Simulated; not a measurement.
Ionisation ladder of molybdenum, from Mo22+ to Mo41+. Each ion is in the ground configuration listed by NIST, and IE = E(next ion) - E(this ion), with E = 0 for the bare nucleus. Method: scalar-relativistic Kohn-Sham, PBEsol, spin-polarised, spherical densities, finite nucleus; open shells are filled with parallel spins first (spin-orbit coupling, left out, can overturn this in heavy ions); Fermi nuclear charge, rms radius 4.4091 fm; computed with a radial shooting solver on a logarithmic mesh with Libxc functionals.

species  configuration  E (hartree)  IE, Delta-SCF (eV)  -e(HOMO) (eV)     HOMO  <r> HOMO (bohr)  IE, NIST (eV)       kind  error (eV)
Mo22+         [Ar] 3d2  -3760.48164              1016.5         985.12    3d up            0.349           1019     theory        -2.5
Mo23+         [Ar] 3d1  -3723.12685              1080.3         1048.4    3d up            0.344           1082     theory        -1.7
Mo24+             [Ar]  -3683.42789              1272.3         1243.6       3p            0.377           1263  semi-emp.        +9.3
Mo25+     [Ne] 3s2 3p5  -3636.67116              1330.3         1301.7  3p down            0.374           1320  semi-emp.       +10.7
Mo26+     [Ne] 3s2 3p4  -3587.78265              1387.7         1359.5  3p down            0.370           1385  semi-emp.        +2.6
Mo27+     [Ne] 3s2 3p3  -3536.78508              1464.3         1434.3    3p up            0.366           1462  semi-emp.        +2.3
Mo28+     [Ne] 3s2 3p2  -3482.97270              1525.0         1495.0    3p up            0.363           1537  semi-emp.       -12.0
Mo29+     [Ne] 3s2 3p1  -3426.93019              1585.0         1555.5    3p up            0.360           1587  semi-emp.        -2.0
Mo30+         [Ne] 3s2  -3368.68413              1728.9         1702.6       3s            0.368           1730  semi-emp.        -1.2
Mo31+         [Ne] 3s1  -3305.14847              1794.4         1767.8    3s up            0.366         1790.9  semi-emp.        +3.4
Mo32+             [Ne]  -3239.20716              4291.7         4208.3       2p            0.131           4259  semi-emp.       +32.7
Mo33+     [He] 2s2 2p5  -3081.48910              4460.3         4377.2  2p down            0.129           4430  semi-emp.       +30.3
Mo34+     [He] 2s2 2p4  -2917.57441              4626.6         4545.2  2p down            0.128           4618  semi-emp.        +8.6
Mo35+     [He] 2s2 2p3  -2747.54852              4855.7         4767.7    2p up            0.126           4800  semi-emp.       +55.7
Mo36+     [He] 2s2 2p2  -2569.10383              5033.3         4945.5    2p up            0.125           5084  semi-emp.       -50.7
Mo37+     [He] 2s2 2p1  -2384.13497              5208.1         5122.3    2p up            0.124           5287  semi-emp.       -78.9
Mo38+         [He] 2s2  -2192.73972              5546.9         5482.1       2s            0.144           5548  semi-emp.        -1.1
Mo39+         [He] 2s1  -1988.89632              5717.7         5652.3    2s up            0.143         5713.2     theory        +4.5
Mo40+             [He]  -1778.77588               23834          23568       1s           0.0349        23810.7     theory       +23.1
Mo41+              1s1   -902.90211               24569          24300    1s up           0.0346        24572.2     theory        -3.0

Reference values: NIST Atomic Spectra Database (exp. = measured, semi-emp. = semi-empirical, theory = theoretical value adopted there). Errors are taken from the NIST values before rounding. The ionisation energy per charge of the ion left behind rises most, in proportion, at Mo40+ ([He]), from 142.94 to 581.31 eV. Against the entries that are not theoretical the mean signed error is +0.1 % and the largest -1.5 %. Open shells are spherical and high-spin; term and fine-structure splittings are not resolved.

Timing: 20 timed runs behind this took 0.04 to 0.18 s of wall time each (median 0.11 s), on one thread (processor not recorded).
